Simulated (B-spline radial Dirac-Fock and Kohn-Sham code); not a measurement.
## Magnetic form factor of the 5d shell of Db³⁶⁺

System: Db³⁶⁺, [Xe] 4f14 5d1 (predicted ground configuration).

Calculated with an atomic code on a B-spline grid, using Dirac-Fock densities. ⟨j_K⟩ is the integral of the 5d radial density with the spherical Bessel function j_K(4πsr), s = sin θ/λ.

```tsv
s (Å⁻¹)	⟨j0⟩	⟨j2⟩	⟨j4⟩
0	1.0000	0.0000	0.0000
0.05	0.9931	0.0028	0.0000
0.1	0.9726	0.0109	0.0000
0.15	0.9393	0.0240	0.0002
0.2	0.8941	0.0415	0.0006
0.25	0.8388	0.0625	0.0015
0.3	0.7749	0.0860	0.0029
0.35	0.7046	0.1110	0.0052
0.4	0.6298	0.1363	0.0084
0.45	0.5529	0.1608	0.0127
0.5	0.4758	0.1835	0.0182
0.6	0.3286	0.2200	0.0328
0.7	0.2009	0.2406	0.0515
0.8	0.1006	0.2434	0.0726
0.9	0.0308	0.2292	0.0938
1	-0.0100	0.2016	0.1126
1.1	-0.0264	0.1653	0.1269
1.2	-0.0246	0.1254	0.1349
1.4	0.0073	0.0526	0.1308
1.6	0.0428	0.0063	0.1047
```

Radial moments of the shell: ⟨r²⟩ = 0.3758, ⟨r⁴⟩ = 0.1948, ⟨r⁶⟩ = 0.1265 in powers of bohr.
